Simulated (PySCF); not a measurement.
All values below come from TPSSh-D3(BJ)/def2-TZVP // r2SCAN-D4/def2-SVP in PySCF. Isolated molecules, 0 K electronic values unless said otherwise. One relaxed conformer stands for a flexible species; it need not be the lowest. 

Reference species: [Hf(H)4] (neutral, multiplicity 1).

```yaml
coordination_number: 4
mean_distance_from_the_central_atom_to_its_bonded_neighbours: 1.847 Å
HOMO–LUMO gap: 5.42 eV
```

Changed species: [Hf(N(CH3)2)(H)3] (3 of 4 N(CH3)2 replaced by H; the reference has 4 of 4 N(CH3)2 replaced by H).

Problem. Predict the effect on the coordination number, mean distance from the central atom to its bonded neighbours and HOMO–LUMO gap.

Solution. the coordination number rises by 2, to 6; the mean distance from the central atom to its bonded neighbours increases by 0.432 Å, to 2.279 Å; the HOMO–LUMO gap falls by 0.82 eV, to 4.60 eV.
